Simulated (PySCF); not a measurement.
C2H3ClF2Si, SMILES F[SiH](F)/C=C\Cl. Atoms are numbered in the order given.

```xyz
9

F      2.0586    -1.5975    -0.3622
Si     1.0660    -0.3184    -0.1629
F      1.1541     0.5588    -1.5337
C     -0.6435    -1.0092     0.0795
C     -1.7048    -0.2976     0.5024
Cl    -1.6353     1.4077     0.8431
H      1.5796     0.5167     0.9583
H     -0.8170    -2.0837    -0.1076
H     -2.7105    -0.7166     0.6699
```
Charge 0, spin multiplicity 1.

The structure is a stationary point at PBE-D3(BJ)/def2-SVP. The structure was generated by enumeration; whether it is a known compound was not checked. One conformer was computed; it need not be the lowest.

Two levels are set side by side: PBE/pcSseg-1 (PySCF) and B3LYP/pcSseg-1 (PySCF). GIAO shifts against CFCl3 (¹⁹F), HCl (³⁵Cl), TMS (²⁹Si), TMS (¹H), TMS (¹³C) at the same level; non-relativistic, no solvent, atoms listed together averaged. Without spin–orbit terms, shifts of atoms bonded to Cl or Br come out too high at both levels. Differences are taken from unrounded values.

```tsv
quantity	B3LYP
δ(²⁹Si) of Si2 (ppm)	-25.4
δ(¹³C) of C4 (ppm)	134.7
δ(¹³C) of C5 (ppm)	163.7
δ(³⁵Cl) of Cl6 (ppm)	285.9
δ(¹H) of H7 (ppm)	5.69
δ(¹H) of H8 (ppm)	6.28
δ(¹H) of H9 (ppm)	7.42
```

Question: What does PBE give, and how far is it from B3LYP? (The exact figures need the calculation; the answer reports its results.)

Answer: 
```json
[
 {"quantity": "δ(²⁹Si) of Si2 (ppm)", "PBE": "-17.5", "PBE minus B3LYP": "7.9"},
 {"quantity": "δ(¹³C) of C4 (ppm)", "PBE": "132.2", "PBE minus B3LYP": "-2.5"},
 {"quantity": "δ(¹³C) of C5 (ppm)", "PBE": "160.1", "PBE minus B3LYP": "-3.5"},
 {"quantity": "δ(³⁵Cl) of Cl6 (ppm)", "PBE": "314.8", "PBE minus B3LYP": "28.9"},
 {"quantity": "δ(¹H) of H7 (ppm)", "PBE": "6.00", "PBE minus B3LYP": "0.31"},
 {"quantity": "δ(¹H) of H8 (ppm)", "PBE": "6.32", "PBE minus B3LYP": "0.05"},
 {"quantity": "δ(¹H) of H9 (ppm)", "PBE": "7.43", "PBE minus B3LYP": "0.01"}
]
```

Rough cost on one machine, each run with all the roots and properties that it gave: B3LYP against PBE within a factor of 2.
